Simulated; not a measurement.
Born–Oppenheimer molecular dynamics of BF₂HSi (5 atoms, charge 0, multiplicity 1). It starts from a relaxed structure.

These are results of RKS PBE0-D4/def2-SVP, not measurements.

```json
{"ensemble": "NVT, Nosé–Hoover chain", "time step": "1 fs", "steps asked": "100", "set temperature": "200 K", "thermostat": "time constant 1 fs, chain length 1", "seed": "721009"}
```

Frames 2 fs apart, positions in Å, forces in eV/Å.

Velocities at 40.0 fs (Å/ps):

```
F -0.50 0.27 -1.61
B 4.27 -2.25 -2.68
Si -0.28 1.04 -1.76
F -0.79 0.17 5.30
H -13.83 -13.01 8.13
```

```xyz
5
Properties=species:S:1:pos:R:3:forces:R:3 time_fs=40.0 energy_less_start_eV=0.115 T=198
F -0.352 -0.971 2.174 0.06 0.85 -1.24
B -0.143 -0.372 1.045 -0.03 -0.99 0.92
Si -0.406 0.465 -0.782 0.43 0.01 0.19
F 0.246 -0.654 -1.819 -0.17 0.09 0.24
H 0.827 1.314 -0.392 -0.29 0.04 -0.11
5
Properties=species:S:1:pos:R:3:forces:R:3 time_fs=42.0 energy_less_start_eV=0.109 T=191
F -0.353 -0.969 2.170 0.10 0.78 -1.12
B -0.135 -0.378 1.042 -0.15 -0.90 0.80
Si -0.406 0.467 -0.785 -0.01 -0.18 0.31
F 0.244 -0.653 -1.809 -0.08 -0.04 0.06
H 0.797 1.292 -0.379 0.14 0.34 -0.05
5
Properties=species:S:1:pos:R:3:forces:R:3 time_fs=44.0 energy_less_start_eV=0.110 T=213
F -0.354 -0.966 2.163 0.06 0.55 -0.73
B -0.127 -0.388 1.041 -0.19 -0.63 0.38
Si -0.406 0.469 -0.788 -0.39 -0.31 0.48
F 0.242 -0.653 -1.798 0.04 -0.18 -0.14
H 0.771 1.282 -0.366 0.47 0.57 0.01
5
Properties=species:S:1:pos:R:3:forces:R:3 time_fs=46.0 energy_less_start_eV=0.103 T=193
F -0.354 -0.962 2.155 -0.02 0.23 -0.16
B -0.120 -0.399 1.042 -0.15 -0.25 -0.22
Si -0.407 0.470 -0.790 -0.45 -0.21 0.71
F 0.241 -0.653 -1.788 0.16 -0.29 -0.31
H 0.763 1.293 -0.354 0.46 0.53 -0.02
5
Properties=species:S:1:pos:R:3:forces:R:3 time_fs=48.0 energy_less_start_eV=0.094 T=202
F -0.355 -0.958 2.147 -0.13 -0.08 0.43
B -0.114 -0.410 1.041 -0.05 0.13 -0.82
Si -0.408 0.471 -0.791 -0.22 0.08 0.97
F 0.239 -0.654 -1.779 0.25 -0.37 -0.43
H 0.772 1.322 -0.344 0.15 0.24 -0.14
5
Properties=species:S:1:pos:R:3:forces:R:3 time_fs=50.0 energy_less_start_eV=0.100 T=188
F -0.356 -0.954 2.140 -0.22 -0.30 0.84
B -0.109 -0.421 1.038 0.05 0.42 -1.23
Si -0.410 0.472 -0.791 0.08 0.38 1.15
F 0.239 -0.655 -1.772 0.31 -0.40 -0.51
H 0.786 1.359 -0.340 -0.21 -0.09 -0.26
5
Properties=species:S:1:pos:R:3:forces:R:3 time_fs=52.0 energy_less_start_eV=0.109 T=218
F -0.357 -0.951 2.135 -0.25 -0.37 0.95
B -0.102 -0.431 1.030 0.09 0.55 -1.29
Si -0.411 0.474 -0.789 0.29 0.53 1.20
F 0.238 -0.657 -1.764 0.32 -0.38 -0.54
H 0.793 1.397 -0.345 -0.45 -0.33 -0.32
5
Properties=species:S:1:pos:R:3:forces:R:3 time_fs=54.0 energy_less_start_eV=0.100 T=196
F -0.359 -0.947 2.131 -0.20 -0.28 0.69
B -0.096 -0.440 1.018 0.04 0.49 -0.94
Si -0.413 0.477 -0.785 0.36 0.48 1.10
F 0.239 -0.660 -1.758 0.28 -0.30 -0.54
H 0.784 1.423 -0.363 -0.48 -0.40 -0.31
5
Properties=species:S:1:pos:R:3:forces:R:3 time_fs=56.0 energy_less_start_eV=0.077 T=203
F -0.361 -0.945 2.129 -0.09 -0.11 0.23
B -0.090 -0.446 1.004 -0.08 0.34 -0.38
Si -0.413 0.479 -0.781 0.25 0.23 0.90
F 0.240 -0.664 -1.753 0.22 -0.20 -0.51
H 0.760 1.433 -0.389 -0.30 -0.26 -0.24
5
Properties=species:S:1:pos:R:3:forces:R:3 time_fs=58.0 energy_less_start_eV=0.064 T=187
F -0.363 -0.944 2.127 0.02 0.07 -0.26
B -0.085 -0.450 0.990 -0.20 0.16 0.21
Si -0.414 0.482 -0.775 0.02 -0.18 0.63
F 0.241 -0.667 -1.750 0.13 -0.08 -0.46
H 0.728 1.432 -0.421 0.03 0.02 -0.13
5
Properties=species:S:1:pos:R:3:forces:R:3 time_fs=60.0 energy_less_start_eV=0.072 T=199
F -0.365 -0.942 2.126 0.11 0.20 -0.65
B -0.081 -0.453 0.978 -0.28 0.03 0.71
Si -0.414 0.484 -0.770 -0.23 -0.62 0.34
F 0.242 -0.670 -1.748 0.02 0.05 -0.39
H 0.699 1.432 -0.456 0.37 0.34 -0.02
5
Properties=species:S:1:pos:R:3:forces:R:3 time_fs=62.0 energy_less_start_eV=0.084 T=211
F -0.367 -0.940 2.122 0.17 0.27 -0.91
B -0.077 -0.457 0.967 -0.30 -0.04 1.09
Si -0.415 0.486 -0.762 -0.30 -0.91 0.06
F 0.244 -0.674 -1.746 -0.09 0.19 -0.29
H 0.680 1.446 -0.498 0.53 0.50 0.05
```

Of the whole run (100 fs, mean temperature of the second half 200 K): The conserved energy stayed within 0.37 meV per atom of its start (net change 0.069 meV per atom), so the integration is sound. A run of 0.1 ps of so small a system gives no equilibrium averages.

Run time: 7.4 min on 1 CPU thread of a shared host.
